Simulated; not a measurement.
**Nudged elastic band run: BClFH$_{6}$NSi**

Input:

```yaml
crystal:
  periodic: [false, false, false]
  atoms:
    - { symbol: B, position_ang: [0.053479, -0.208413, 0.258341] }
    - { symbol: Cl, position_ang: [0.108861, 0.783163, 1.859493] }
    - { symbol: H, position_ang: [1.112252, -0.153271, -0.362055] }
    - { symbol: F, position_ang: [-1.08815, 0.033218, -0.47593] }
    - { symbol: "N", position_ang: [-0.086371, -1.754788, 0.816883] }
    - { symbol: H, position_ang: [-0.024184, -2.400623, 0.012694] }
    - { symbol: Si, position_ang: [1.158645, -2.145898, 2.130314] }
    - { symbol: H, position_ang: [1.399725, -3.623229, 1.970922] }
    - { symbol: H, position_ang: [2.406879, -1.385415, 1.843554] }
    - { symbol: H, position_ang: [0.536607, -1.878887, 3.458615] }
    - { symbol: H, position_ang: [-1.048744, -1.846057, 1.186269] }
basis:
  gaussian: { orbitals: def2-SVP }
hamiltonian:
  xc: pbe
  dispersion: d4
neb:
  order_check: false
  images: 7
  f_tol: 0.05
  max_iterations: 60
  final_atoms:
    - { symbol: B, position_ang: [0.26308703, -0.81708474, -0.34116655] }
    - { symbol: Cl, position_ang: [-0.73435378, 0.78397876, 2.76461759] }
    - { symbol: H, position_ang: [1.29466385, -0.17913098, -0.40737572] }
    - { symbol: F, position_ang: [-0.66435883, -0.67047341, -1.29875019] }
    - { symbol: "N", position_ang: [0.01096339, -1.71421629, 0.73607434] }
    - { symbol: H, position_ang: [-0.86129435, -2.25439467, 0.66259158] }
    - { symbol: Si, position_ang: [1.21899372, -2.26915476, 1.93086989] }
    - { symbol: H, position_ang: [1.78906092, -3.59706853, 1.51311763] }
    - { symbol: H, position_ang: [2.29646171, -1.2323759, 1.97802693] }
    - { symbol: H, position_ang: [0.54126225, -2.42641681, 3.25980377] }
    - { symbol: H, position_ang: [-0.62548691, -0.20386267, 1.90129071] }
  initial_path:
    images:
      - { positions_ang: [[0.053479, -0.208413, 0.258341], [0.108861, 0.783163, 1.859493], [1.112252, -0.153271, -0.362055], [-1.08815, 0.033218, -0.47593], [-0.086371, -1.754788, 0.816883], [-0.024184, -2.400623, 0.012694], [1.158645, -2.145898, 2.130314], [1.399725, -3.623229, 1.970922], [2.406879, -1.385415, 1.843554], [0.536607, -1.878887, 3.458615], [-1.048744, -1.846057, 1.186269]] }
      - { positions_ang: [[0.03158834, -0.15861307, 0.19428559], [0.06913626, 0.58281178, 1.94763058], [1.08422687, -0.10836829, -0.41786358], [-1.10906188, 0.01409889, -0.52351151], [-0.04093127, -1.7566137, 0.75746544], [-0.11674373, -2.43401456, 0.02029651], [1.13495804, -2.1496421, 2.11464215], [1.37331361, -3.61776117, 2.01016788], [2.39181678, -1.40544646, 1.88647193], [0.48470999, -1.84320727, 3.40786059], [-0.774014, -1.70344404, 1.3016544]] }
      - { positions_ang: [[0.00969768, -0.10881314, 0.13023018], [0.02941153, 0.38246056, 2.03576816], [1.05620173, -0.06346559, -0.47367216], [-1.12997376, -0.00502022, -0.57109302], [0.00450846, -1.75843941, 0.69804789], [-0.20930346, -2.46740612, 0.02789902], [1.11127107, -2.1533862, 2.09897031], [1.34690222, -3.61229334, 2.04941377], [2.37675457, -1.42547793, 1.92938986], [0.43281297, -1.80752754, 3.35710619], [-0.49928401, -1.56083108, 1.41703981]] }
      - { positions_ang: [[-0.01219299, -0.0590132, 0.06617477], [-0.01031321, 0.18210934, 2.12390575], [1.0281766, -0.01856288, -0.52948074], [-1.15088564, -0.02413933, -0.61867453], [0.0499482, -1.76026511, 0.63863033], [-0.3018632, -2.50079768, 0.03550152], [1.08758411, -2.1571303, 2.08329846], [1.32049082, -3.6068255, 2.08865965], [2.36169235, -1.44550939, 1.97230779], [0.38091596, -1.77184781, 3.30635178], [-0.22455401, -1.41821812, 1.53242521]] }
      - { positions_ang: [[-0.03408365, -0.00921327, 0.00211936], [-0.05003794, -0.01824188, 2.21204333], [1.00015147, 0.02633982, -0.58528932], [-1.17179753, -0.04325844, -0.66625603], [0.09538793, -1.76209082, 0.57921278], [-0.39442293, -2.53418925, 0.04310403], [1.06389715, -2.1608744, 2.06762662], [1.29407943, -3.60135767, 2.12790554], [2.34663014, -1.46554086, 2.01522572], [0.32901895, -1.73616808, 3.25559737], [0.05017599, -1.27560516, 1.64781061]] }
      - { positions_ang: [[0.04020902, -0.21118114, -0.08370212], [-0.2211169, 0.18231328, 2.35018689], [1.07377956, -0.02502788, -0.54081092], [-1.04493785, -0.20006219, -0.82437957], [0.07428179, -1.75012218, 0.61842817], [-0.51114078, -2.4642406, 0.19797592], [1.10267129, -2.18794449, 2.03343744], [1.4178248, -3.60028539, 1.97420856], [2.33408803, -1.40724962, 2.00592602], [0.38207977, -1.90873026, 3.25664897], [-0.11873974, -1.00766954, 1.71118064]] }
      - { positions_ang: [[0.11450169, -0.41314901, -0.1695236], [-0.39219586, 0.38286844, 2.48833046], [1.14740766, -0.07639558, -0.49633252], [-0.91807818, -0.35686593, -0.98250311], [0.05317566, -1.73815355, 0.65764356], [-0.62785864, -2.39429196, 0.35284781], [1.14144544, -2.21501458, 1.99924826], [1.54157017, -3.5992131, 1.82051159], [2.32154592, -1.34895838, 1.99662632], [0.4351406, -2.08129244, 3.25770057], [-0.28765546, -0.73973392, 1.77455066]] }
      - { positions_ang: [[0.18879436, -0.61511688, -0.25534507], [-0.56327482, 0.5834236, 2.62647402], [1.22103575, -0.12776328, -0.45185412], [-0.7912185, -0.51366967, -1.14062665], [0.03206952, -1.72618492, 0.69685895], [-0.74457649, -2.32434331, 0.50771969], [1.18021958, -2.24208467, 1.96505908], [1.66531555, -3.59814081, 1.66681461], [2.30900382, -1.29066714, 1.98732663], [0.48820143, -2.25385463, 3.25875217], [-0.45657119, -0.4717983, 1.83792068]] }
      - { positions_ang: [[0.26308703, -0.81708474, -0.34116655], [-0.73435378, 0.78397876, 2.76461759], [1.29466385, -0.17913098, -0.40737572], [-0.66435883, -0.67047341, -1.29875019], [0.01096339, -1.71421629, 0.73607434], [-0.86129435, -2.25439467, 0.66259158], [1.21899372, -2.26915476, 1.93086989], [1.78906092, -3.59706853, 1.51311763], [2.29646171, -1.2323759, 1.97802693], [0.54126225, -2.42641681, 3.25980377], [-0.62548691, -0.20386267, 1.90129071]] }
```

Launched with:

```bash
$ dft run input.yaml --threads 4 --pin off --max-ram 5120MiB --backend cpu --events-out ev --progress --plain --runs-dir out
```

Output, in part (warnings, iteration lines, the closing report on the highest movable image, with atoms numbered from 0):

```
NEB end point (image 0): max|allowed force component| = 2.280e-2 eV/Å (the criterion of neb.relax_end_points is 1.000e-2)
NEB end point (image 8): max|allowed force component| = 1.556e-2 eV/Å (the criterion of neb.relax_end_points is 1.000e-2)
NEB iter   1: max|band force component| = 8.243e0 eV/Å  barrier→ = 6.6388 eV  barrier← = 6.1717 eV  Δτ_max = 0.2000 Å  (250 SCF iters)
NEB iter   2: max|band force component| = 5.006e0 eV/Å  barrier→ = 3.7879 eV  barrier← = 3.3208 eV  Δτ_max = 0.2000 Å  (237 SCF iters)
NEB iter   3: max|band force component| = 2.379e0 eV/Å  barrier→ = 2.0452 eV  barrier← = 1.5781 eV  Δτ_max = 0.2000 Å  (216 SCF iters)
NEB iter   4: max|band force component| = 1.219e0 eV/Å  barrier→ = 1.3935 eV  barrier← = 0.9264 eV  Δτ_max = 0.1971 Å  (218 SCF iters)
NEB iter   5: max|band force component| = 1.186e0 eV/Å  barrier→ = 1.1946 eV  barrier← = 0.7275 eV  Δτ_max = 0.1926 Å  (201 SCF iters)
NEB iter   6: max|band force component| = 7.147e-1 eV/Å  barrier→ = 1.0028 eV  barrier← = 0.5357 eV  Δτ_max = 0.1995 Å  (199 SCF iters)
NEB iter   7: max|band force component| = 5.600e-1 eV/Å  barrier→ = 0.9928 eV  barrier← = 0.5257 eV  Δτ_max = 0.1987 Å  (207 SCF iters)
NEB iter   8: max|band force component| = 5.686e-1 eV/Å  barrier→ = 0.9538 eV  barrier← = 0.4867 eV  Δτ_max = 0.0997 Å  (200 SCF iters)
NEB iter   9: max|band force component| = 6.183e-1 eV/Å  barrier→ = 0.8924 eV  barrier← = 0.4253 eV  Δτ_max = 0.0499 Å  (205 SCF iters)
NEB iter  10: max|band force component| = 6.621e-1 eV/Å  barrier→ = 0.8583 eV  barrier← = 0.3912 eV  CI = image 5  Δτ_max = 0.0501 Å  (206 SCF iters)
NEB iter  11: max|band force component| = 6.182e-1 eV/Å  barrier→ = 0.8682 eV  barrier← = 0.4011 eV  CI = image 5  Δτ_max = 0.1003 Å  (204 SCF iters)
NEB iter  12: max|band force component| = 7.207e-1 eV/Å  barrier→ = 0.9176 eV  barrier← = 0.4505 eV  CI = image 5  Δτ_max = 0.2000 Å  (204 SCF iters)
NEB iter  13: max|band force component| = 4.912e-1 eV/Å  barrier→ = 1.0349 eV  barrier← = 0.5678 eV  CI = image 5  Δτ_max = 0.0992 Å  (210 SCF iters)
NEB iter  14: max|band force component| = 2.944e-1 eV/Å  barrier→ = 1.0167 eV  barrier← = 0.5496 eV  CI = image 5  Δτ_max = 0.0313 Å  (204 SCF iters)
NEB iter  15: max|band force component| = 1.484e-1 eV/Å  barrier→ = 1.0086 eV  barrier← = 0.5415 eV  CI = image 5  Δτ_max = 0.0515 Å  (201 SCF iters)
NEB iter  16: max|band force component| = 1.063e-1 eV/Å  barrier→ = 1.0024 eV  barrier← = 0.5353 eV  CI = image 5  Δτ_max = 0.1001 Å  (205 SCF iters)
NEB iter  17: max|band force component| = 2.277e-1 eV/Å  barrier→ = 1.0074 eV  barrier← = 0.5403 eV  CI = image 5  Δτ_max = 0.0501 Å  (203 SCF iters)
NEB iter  18: max|band force component| = 1.711e-1 eV/Å  barrier→ = 0.9976 eV  barrier← = 0.5305 eV  CI = image 5  Δτ_max = 0.0501 Å  (206 SCF iters)
NEB iter  19: max|band force component| = 1.075e-1 eV/Å  barrier→ = 0.9942 eV  barrier← = 0.5271 eV  CI = image 5  Δτ_max = 0.0501 Å  (204 SCF iters)
NEB iter  20: max|band force component| = 8.736e-2 eV/Å  barrier→ = 0.9906 eV  barrier← = 0.5235 eV  CI = image 5  Δτ_max = 0.0500 Å  (202 SCF iters)
NEB iter  21: max|band force component| = 9.421e-2 eV/Å  barrier→ = 0.9874 eV  barrier← = 0.5203 eV  CI = image 5  Δτ_max = 0.0250 Å  (202 SCF iters)
NEB iter  22: max|band force component| = 4.037e-2 eV/Å  barrier→ = 0.9859 eV  barrier← = 0.5188 eV  CI = image 5  Δτ_max = 0.0500 Å  (197 SCF iters)
NEB iter  23: max|band force component| = 4.165e-2 eV/Å  barrier→ = 0.9829 eV  barrier← = 0.5158 eV  CI = image 5  Δτ_max = 0.1000 Å  (30 SCF iters)
NEB iter  24: max|band force component| = 1.558e-1 eV/Å  barrier→ = 0.9767 eV  barrier← = 0.5096 eV  CI = image 5  Δτ_max = 0.1002 Å  (28 SCF iters)
NEB iter  25: max|band force component| = 9.432e-2 eV/Å  barrier→ = 0.9707 eV  barrier← = 0.5036 eV  CI = image 5  Δτ_max = 0.2000 Å  (199 SCF iters)
NEB iter  26: max|band force component| = 1.126e-1 eV/Å  barrier→ = 0.9637 eV  barrier← = 0.4966 eV  CI = image 5  Δτ_max = 0.1002 Å  (198 SCF iters)
NEB iter  27: max|band force component| = 1.691e-1 eV/Å  barrier→ = 0.9602 eV  barrier← = 0.4931 eV  CI = image 5  Δτ_max = 0.0504 Å  (203 SCF iters)
NEB iter  28: max|band force component| = 2.244e-1 eV/Å  barrier→ = 0.9592 eV  barrier← = 0.4921 eV  CI = image 5  Δτ_max = 0.0250 Å  (196 SCF iters)
NEB iter  29: max|band force component| = 1.175e-1 eV/Å  barrier→ = 0.9585 eV  barrier← = 0.4914 eV  CI = image 5  Δτ_max = 0.0501 Å  (194 SCF iters)
NEB iter  30: max|band force component| = 1.153e-1 eV/Å  barrier→ = 0.9581 eV  barrier← = 0.4910 eV  CI = image 5  Δτ_max = 0.1001 Å  (197 SCF iters)
NEB iter  31: max|band force component| = 1.657e-1 eV/Å  barrier→ = 0.9580 eV  barrier← = 0.4909 eV  CI = image 5  Δτ_max = 0.0457 Å  (205 SCF iters)
NEB iter  32: max|band force component| = 8.538e-2 eV/Å  barrier→ = 0.9579 eV  barrier← = 0.4908 eV  CI = image 5  Δτ_max = 0.0371 Å  (181 SCF iters)
NEB iter  33: max|band force component| = 2.156e-2 eV/Å  barrier→ = 0.9579 eV  barrier← = 0.4908 eV  CI = image 5  Δτ_max = 0.0000 Å  (379 SCF iters)
Total energy: -25358.83173451 eV, -931.9198774097 hartree
Atom 0 at     0.114484    -0.637579    -0.020767 Å, force     0.001003     0.000484     0.000752 eV/Å
Atom 1 at    -0.676287     1.112340     1.461110 Å, force     0.000550    -0.000059    -0.000422 eV/Å
Atom 2 at     1.233543    -0.232041    -0.250964 Å, force     0.000254    -0.000266    -0.000143 eV/Å
Atom 3 at    -0.802055    -0.714234    -0.992885 Å, force    -0.000334     0.000058    -0.000542 eV/Å
Atom 4 at    -0.110380    -1.549800     1.173847 Å, force    -0.002740    -0.001814    -0.000678 eV/Å
Atom 5 at    -0.964657    -2.116849     1.072332 Å, force     0.000285     0.000054     0.000174 eV/Å
Atom 6 at     1.286275    -2.361730     1.966497 Å, force     0.000774     0.000530    -0.000185 eV/Å
Atom 7 at     1.961890    -3.310308     1.019088 Å, force     0.000303     0.000247    -0.000043 eV/Å
Atom 8 at     2.228421    -1.279184     2.388817 Å, force    -0.000090     0.000052     0.000127 eV/Å
Atom 9 at     0.747685    -3.110832     3.148522 Å, force     0.000193    -0.000196    -0.000006 eV/Å
Atom 10 at    -0.489920    -0.379984     1.733503 Å, force    -0.000197     0.000911     0.000964 eV/Å
Dipole moment:     0.173466    -0.807372     0.258554 e Å
```

The forces met the threshold. The band force fell under the threshold earlier too, but the program's further tests of the path sent the band on. Beside the main top the profile has a ripple of under 15 meV (maxima at images 2, 5), which may be a very shallow well or noise. A vibrational analysis at the climbing image gives one clearly imaginary mode, 800i cm⁻¹: a first-order saddle point. The orbitals stay closed-shell, which can raise the energy where a bond breaks towards radicals; this wasn't checked here.

Final band (atoms are numbered from 1 in the order of the input):

```csv
image,path coordinate (Å),energy (eV),B1–Cl2 (Å),N5–H11 (Å),Cl2–H11 (Å)
0,0.00,0.00,1.88,1.03,2.95
1,0.91,0.03,1.88,1.03,2.76
2,1.81,0.05,1.87,1.03,2.69
3,2.72,0.04,1.87,1.03,2.62
4,3.62,0.10,1.89,1.04,2.32
5,4.53,0.96,2.43,1.35,1.53
6,5.30,0.54,3.13,1.93,1.32
7,6.08,0.48,3.50,2.00,1.32
8,6.85,0.47,3.63,2.01,1.32
```

Time of the run: 3.6 min on 4 threads of AMD EPYC 7R32 (Zen 2), with other jobs on the host, peak memory 0.18 GiB.
